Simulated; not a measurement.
The numbers below are computed, except where a source is named.
The tellurium ion Te+, configuration [Kr] 4d10 5s2 5p(up 3, down 0).

Level of theory: scalar-relativistic Kohn-Sham, PBE, spin-polarised, spherical densities, point nucleus (a radial shooting solver on a logarithmic mesh with Libxc functionals).

Energy parts (eV):
part                       energy
total                 -184879.249
kinetic                193712.805
electron-nucleus      -446790.798
Hartree                 72969.651
exchange-correlation    -4770.907

Orbitals (lengths in bohr, moments of r in powers of bohr):
1s up: occ. 1; eigenvalue (eV) -31638.26; <1/r> 55.58; <r^2> 0.001048
1s down: occ. 1; eigenvalue (eV) -31638.17; <1/r> 55.58; <r^2> 0.001048
2s up: occ. 1; eigenvalue (eV) -4859.228; <1/r> 12.72; <r^2> 0.01694
2s down: occ. 1; eigenvalue (eV) -4859.193; <1/r> 12.72; <r^2> 0.01694
2p up: occ. 3; eigenvalue (eV) -4362.900; <1/r> 12.18; <r^2> 0.01340
2p down: occ. 3; eigenvalue (eV) -4362.831; <1/r> 12.18; <r^2> 0.01340
3s up: occ. 1; eigenvalue (eV) -974.1318; <1/r> 4.545; <r^2> 0.1186
3s down: occ. 1; eigenvalue (eV) -974.0574; <1/r> 4.545; <r^2> 0.1186
3p up: occ. 3; eigenvalue (eV) -812.8115; <1/r> 4.323; <r^2> 0.1190
3p down: occ. 3; eigenvalue (eV) -812.7261; <1/r> 4.323; <r^2> 0.1189
3d up: occ. 5; eigenvalue (eV) -568.9492; <1/r> 4.088; <r^2> 0.1043
3d down: occ. 5; eigenvalue (eV) -568.8687; <1/r> 4.088; <r^2> 0.1043
4s up: occ. 1; eigenvalue (eV) -173.3119; <1/r> 1.822; <r^2> 0.6609
4s down: occ. 1; eigenvalue (eV) -173.1287; <1/r> 1.822; <r^2> 0.6605
4p up: occ. 3; eigenvalue (eV) -123.3342; <1/r> 1.663; <r^2> 0.7694
4p down: occ. 3; eigenvalue (eV) -123.1407; <1/r> 1.664; <r^2> 0.7676
4d up: occ. 5; eigenvalue (eV) -50.6277; <1/r> 1.366; <r^2> 1.116
4d down: occ. 5; eigenvalue (eV) -50.2785; <1/r> 1.373; <r^2> 1.097
5s up: occ. 1; eigenvalue (eV) -24.2552; <1/r> 0.6350; <r^2> 4.675
5s down: occ. 1; eigenvalue (eV) -22.0663; <1/r> 0.6438; <r^2> 4.633
5p up: occ. 3; eigenvalue (eV) -14.5313; <1/r> 0.5185; <r^2> 6.887
5p down: occ. 0; eigenvalue (eV) -12.2304; <1/r> 0.5149; <r^2> 7.149

The highest occupied level is 5p up at -14.531 eV. Spin moment in Bohr magnetons: 3. The density falls to 0.001 e/bohr^3 at r = 4.22 bohr. Summed over all electrons, <r^2> = 49.08 bohr^2, which gives a Langevin (diamagnetic) susceptibility term of -38.9 x 10^-6 cm^3/mol.

Timing: the calculation behind this took 0.27 s on one thread (processor not recorded).
